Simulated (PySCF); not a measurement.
H5InO4, neutral, multiplicity 1. Atoms are numbered in the order given.

```xyz
10

In     0.2001    -0.1035    -0.0857
O      0.9845     1.6617    -0.6982
H      1.9441     1.6655    -0.5152
O      1.2649    -1.5525     0.8332
H      0.6898    -2.3391     0.9113
O     -1.6718    -0.4747    -0.9268
H     -1.7242    -0.1002    -1.8270
O     -1.4888     0.8109     1.2884
H     -2.0165     0.5001     0.4793
H     -1.4081     1.7797     1.1791
```
Charge 0, spin multiplicity 1.

Geometry optimised at PBE-D3(BJ)/def2-SVP. The structure was generated by enumeration; whether it is a known compound was not checked. The def2 effective core potentials stand for the cores of In; spin–orbit coupling is left out. One conformer was computed; it need not be the lowest.

All values below come from PySCF with C-PCM-M06-2X/def2-SVP.

The values are the electrostatic part of the solvation free energy, E(continuum) − E(gas) at the gas-phase geometry, in a cavity of scaled van der Waals radii (PySCF's table); cavitation and dispersion terms are not included. A continuum can't describe solvent molecules that bind to the metal. In vacuum the orbital gap is 9.25 eV. The dipole moment in vacuum is 1.43 D.

Computed values in water (ε = 78.36), N,N-dimethylformamide (ε = 37.22), 1-octanol (ε = 9.86):
| solvent | ε | ΔG(elec) (kcal/mol) | dipole (D) | gap (eV) |
|---|---|---|---|---|
| water | 78.36 | -16.8 | 1.70 | 9.49 |
| N,N-dimethylformamide | 37.22 | -16.5 | 1.69 | 9.48 |
| 1-octanol | 9.86 | -15.2 | 1.67 | 9.47 |
